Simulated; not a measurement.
A set of 12 reactions (group exchange), with CCSD(T)/CBS values in kJ/mol:

```tsv
reaction	ΔE
`[SeH][SeH]` + `[Cl][SnH2][Cl]` → `[Cl][SnH]([Cl])[SeH]` + H₂Se	-85.7
`C=CC=N` + `COB(O)O` → `C=CCOB(O)O` + `C=N`	15.4
`CCB(S)O[SiH3]` + `CC1BC1` → `CC1([SiH3])BC1` + `CCB(O)S`	70.9
`BNC[CH2][AlH2]` + CH₃NH₂ → `NCC[CH2][AlH2]` + `BN`	-8.7
`C#C[Se]C` + `[OH][AlH2]` → `C[Se][AlH][OH]` + `C#C`	-151.2
`[CH3][InH][CH2]O` + `CBr` → `[CH3][InH][CH2]Br` + CH₃OH	-32.4
`N=CBO` + `N#COCO` → `N#COBO` + `N=CCO`	-153.0
`C[SiH2]CBr` + `[SiH3][AsH2]` → `C[SiH2][SiH2][AsH2]` + `CBr`	-5.7
`C=C=CCC` + GeH₄ → `C=C=C[CH2][GeH3]` + CH₄	-34.6
`C#[C][GeH2][NH2]` + `[SbH3]` → `C#[C][GeH2][SbH2]` + NH₃	-51.9
`[SiH3]O[SiH2][SiH3]` + `O[SiH](Cl)Cl` → `O[Si]([SiH3])(Cl)Cl` + `[SiH3]O[SiH3]`	-3.7
`FC(F)(F)[TeH]` + `OCF` → `OC(F)[TeH]` + `FC(F)F`	-20.3
```

Gas-phase electronic energies from the program, PBE0-D4/def2-TZVP geometries. CCSD(T)/CBS adds triple-zeta CCSD(T) − MP2 to the extrapolated MP2 energy (def2 sets, frozen cores). This one scheme is used for every species. Functionals use def2-TZVPP. B3LYP here is the variant with VWN-RPA as its local correlation; programs differ in this. Elements past krypton have def2 core potentials. For As, Br, Ge, In, Sb, Se, Sn, Te outer-core shells are correlated without core-valence functions, which leaves a few kJ/mol of doubt a bond. Scalar relativity is left out up to krypton. One conformer a species, not always the lowest. Close contacts that the SMILES don't draw, and that count in the energies: Al···N 2.27 Å in `BNC[CH2][AlH2]`; Br···In 3.07 Å in `[CH3][InH][CH2]Br`.

(1) Give the mean, mean absolute and largest difference (level minus CCSD(T)/CBS, kJ/mol) for: r2SCAN-D4, B3LYP-D4, ωB97M-V, B2PLYP, PBE, r2SCAN, PBE0, B3LYP, HF/def2-TZVPP, MP2/def2-TZVPP, SCS-MP2/def2-TZVPP, MP2/def2-QZVPP, SCS-MP2/def2-QZVPP, CCSD/CBS(def2). (Estimate.)

The largest T1 diagnostic in the set is 0.015, for `N#COBO` (customary mark 0.02).

CCSD(T)/CBS is a level of theory with its own doubt, and the functionals carry their triple-zeta basis error, so these figures describe this set and don't rank the functionals.

Answers

(1) The calculation gave: 
```tsv
level	mean	mean absolute	largest
r2SCAN-D4	1.8	3.8	7.8
B3LYP-D4	3.1	4.5	10.9
ωB97M-V	3.3	3.7	10.1
B2PLYP	3.4	4.1	9.5
PBE	2.5	7.7	15.6
r2SCAN	2.1	4.0	8.4
PBE0	1.8	5.1	12.8
B3LYP	4.7	6.2	15.3
HF/def2-TZVPP	5.6	7.6	26.7
MP2/def2-TZVPP	0.3	3.2	9.2
SCS-MP2/def2-TZVPP	3.2	3.9	12.0
MP2/def2-QZVPP	-1.0	3.0	-6.0
SCS-MP2/def2-QZVPP	2.0	2.9	8.3
CCSD/CBS(def2)	0.4	1.5	4.4
```

Wall-clock times of runs on species here (3 to 15 atoms): PBE0-D4/def2-TZVPP single point (47 runs), 0.25 to 8.5 s each on 2 to 4 threads, plus one NVIDIA H100 GPU for 3 of the runs; B97M-V/def2-TZVPP single point (37 runs), 0.85 to 75 s each on 2 to 4 threads; CCSD(T)/def2-QZVPP single point (12 runs), 4.8 s to 1.9 min each on 2 to 4 threads, plus one NVIDIA H100 GPU for one of the runs; CCSD(T)/def2-TZVPP single point (47 runs), 0.55 s to 18 min each on 2 to 4 threads, plus one NVIDIA H100 GPU for 4 of the runs. They ran on various AMD EPYC, Arm Neoverse and Intel Xeon processors (where recorded). Some hosts and some GPUs were shared, so the times are rough. The program was a development build.
